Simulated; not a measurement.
Basis-set extrapolation for C2H6OSSi, SMILES `O/C([SiH3])=C/S` (PBE0-D4/def2-TZVP geometry, frozen core). Multiplicity 1, RHF reference.

|  | def2-TZVPP | def2-QZVPP |
| --- | --- | --- |
| HF | -840.604802 | -840.632025 |
| MP2 correlation | -0.864056 | -0.929242 |
| CCSD(T) correlation | -0.953714 | not run |

Energies in hartree. Use E(X) = E(∞) + A·exp(−7.88·√X) for Hartree–Fock and E(X) = E(∞) + B·X^(−2.97) for correlation, with X = 3 and 4, and add CCSD(T) minus MP2 of the smaller set to the MP2 limit.

Problem. What is the CCSD(T) energy at the basis-set limit?

Solution. HF limit: -840.632025 + (-0.027223) × 0.13774 = -840.63577. MP2 limit: -0.929242 + (-0.065186) × 0.74074 = -0.97753. Higher-order term: -0.953714 − (-0.864056) = -0.08966. Total: -841.70296 hartree, 379.2 kJ/mol below CCSD(T)/def2-TZVPP.

Wall-clock times of runs on this molecule (11 atoms): PBE0-D4/def2-TZVPP single point, 3.5 s; PBE0-D4/def2-TZVP vibrational analysis, 2.8 min. They ran on 4 threads of Arm Neoverse V1. The hosts were shared with other jobs. The program was a development build.
